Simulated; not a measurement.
Numerical settings for neutral meitnerium, [Rn] 5f14 6d7 7s2. Method: Dirac Kohn-Sham, PBE, spin-unpolarised, spherical densities, point nucleus; open shells fill j = l - 1/2 first; computed with a radial shooting solver on a logarithmic mesh with Libxc functionals. The defaults (mesh step 0.008 in ln r, mesh end at 40 bohr or more with all orbitals vanishing there, Anderson mixing 0.5 over 9 steps, residual threshold near 1e-9 with the energy settled to 1e-9 hartree or 1e-11 of itself, here a cap of 56 iterations) give E = -44067.844 hartree and 6d5/2 at -4.829 eV in 15 iterations. Run on one thread of a shared host, so times are rough (Intel(R) Xeon(R) Platinum 8559C): 0.23 s of CPU time, 0.23 s wall, 15 iterations on 2728 mesh points. Changes against that run (0 stands for a change within the tolerance of the run):

setting                    iterations  converged  E (mhartree)  e(6d5/2) (meV)  CPU (s)
mesh step in ln r 0.08              2         no      diverged               -     0.07
mesh step in ln r 0.012            15        yes             0               0     0.16
mesh step in ln r 0.12              4         no      diverged               -     0.01
mesh end (bohr) 400                15        yes             0               0     0.23
mesh end (bohr) 12                 15        yes      +0.00644          +0.817     0.22
residual threshold 0.001           10        yes             0           -1.73     0.18
residual threshold 0.01            10        yes             0           -1.73     0.18
mixing 0.05                        30        yes             0               0     0.44
linear mixing, mixing 0.8          56         no        +1e+05       -1.77e+04        2
linear mixing, mixing 0.2          56         no             0         -0.0139     0.69
mixing history 2                   20        yes             0               0     0.29
iteration cap 2                     2         no     +3.33e+03       -7.78e+03     0.06

No run marked as converged misses the energy by more than 1 mhartree. A mesh that ends early acts as a hard wall.
